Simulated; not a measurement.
A set of 12 reactions (hydrogenolysis), with CCSD(T)/CBS values in kJ/mol:

```
                                                  reaction     ΔE
     `[CH3][GeH]([OH])[Cl]` + H₂ → `[CH3][GeH2][Cl]` + H₂O   18.4
       `O[SiH2][SnH2][OH]` + H₂ → `[OH][SnH3]` + `O[SiH3]`   -0.4
                  `[CH3][GaH][F]` + H₂ → `[F][GaH2]` + CH₄  -22.7
          `C#C[Si](C)(Cl)Cl` + H₂ → `C[SiH](Cl)Cl` + `C#C`   20.2
                     `C=C(F)/C=C/F` + H₂ → `C=CF` + `C=CF`  -25.7
`N#[C][GeH]([C]#N)[C]#N` + H₂ → `N#[C][GeH2][C]#N` + `C#N`  -26.8
           `C=C[SiH2][AsH2]` + H₂ → `[AsH3]` + `C=C[SiH3]`   14.7
              `[SiH3][AlH][Br]` + H₂ → `[AlH2][Br]` + SiH₄  -11.4
                  `CO[SiH](O)Cl` + H₂ → `CO[SiH2]Cl` + H₂O   94.0
                             `BC(N)=O` + H₂ → `BC=O` + NH₃   38.1
           `CC(C)(C)C(=O)CC=O` + H₂ → `O=CCC=O` + `CC(C)C`  -16.7
                       `CCOC(=O)CC` + H₂ → `CCC=O` + `CCO`   29.1
```

Program: an electronic-structure code. Geometries: PBE0-D4/def2-TZVP. ΔE: electronic, gas phase. CBS: MP2 limit from def2 TZ/QZ plus the TZ coupled-cluster correction, frozen cores. This one scheme is used for every species. Functionals use def2-TZVPP. B3LYP here is the variant with VWN-RPA as its local correlation; programs differ in this. Elements past krypton have def2 core potentials. For As, Br, Ga, Ge, Sn outer-core shells are correlated without core-valence functions, which leaves a few kJ/mol of doubt a bond. Scalar relativity is left out up to krypton. One conformer a species, not always the lowest. Close contacts that the SMILES don't draw, and that count in the energies: O···B 1.68 Å in `BC(N)=O`.

(1) Give the mean, mean absolute and largest difference (level minus CCSD(T)/CBS, kJ/mol) for: PBE-D4, r2SCAN-D4, B3LYP-D4, ωB97M-V, PBE0, B3LYP, HF/def2-TZVPP, CCSD/def2-TZVPP, CCSD(T)/def2-TZVPP, HF/def2-QZVPP, MP2/def2-QZVPP, HF/CBS(def2), MP2/CBS(def2), CCSD/CBS(def2). (Estimate.)

The largest T1 diagnostic in the set is 0.021, for `BC=O` (customary mark 0.02).

CCSD(T)/CBS is a level of theory with its own doubt, and the functionals carry their triple-zeta basis error, so these figures describe this set and don't rank the functionals.

Answers

(1) The program gave:
| level | mean | mean absolute | largest |
| --- | --- | --- | --- |
| PBE-D4 | 6.1 | 7.7 | 21.8 |
| r2SCAN-D4 | 6.4 | 7.1 | 20.7 |
| B3LYP-D4 | 0.2 | 3.8 | 8.6 |
| ωB97M-V | -0.4 | 4.7 | 14.7 |
| PBE0 | -3.3 | 7.4 | -19.3 |
| B3LYP | -9.5 | 10.0 | -31.5 |
| HF/def2-TZVPP | -23.3 | 23.3 | -42.9 |
| CCSD/def2-TZVPP | -6.2 | 6.2 | -13.6 |
| CCSD(T)/def2-TZVPP | -0.9 | 2.7 | -8.5 |
| HF/def2-QZVPP | -23.9 | 23.9 | -43.4 |
| MP2/def2-QZVPP | 5.8 | 6.3 | 9.9 |
| HF/CBS(def2) | -23.9 | 23.9 | -43.5 |
| MP2/CBS(def2) | 6.4 | 6.6 | 10.2 |
| CCSD/CBS(def2) | -5.3 | 5.3 | -8.9 |

Wall times of runs on species here (2 to 21 atoms): PBE-D4/def2-TZVPP single point (35 runs), 0.1 to 9.5 s each on 2 to 4 threads, plus one NVIDIA H100 GPU for 2 of the runs; B3LYP-D4/def2-TZVPP single point (35 runs), 0.1 to 14 s each on 2 to 4 threads, plus one NVIDIA H100 GPU for 2 of the runs; B97M-V/def2-TZVPP single point (32 runs), 0.15 to 12 s each on 2 to 4 threads, plus one NVIDIA H100 GPU for one of the runs; CCSD(T)/def2-QZVPP single point (11 runs), 0.15 s to 2.5 min each on 2 to 4 threads, plus one NVIDIA H100 GPU for 2 of the runs; MP2/def2-QZVPP single point (24 runs), 3.5 to 42 s each on 2 to 4 threads, plus one NVIDIA H100 GPU for 3 of the runs; PBE0-D4/def2-TZVP vibrational analysis (31 runs), 0.15 s to 5.7 min each on 2 to 4 threads. They ran on various AMD EPYC, Arm Neoverse and Intel Xeon processors (where recorded). Some hosts and some GPUs were shared, and the program was a development build.
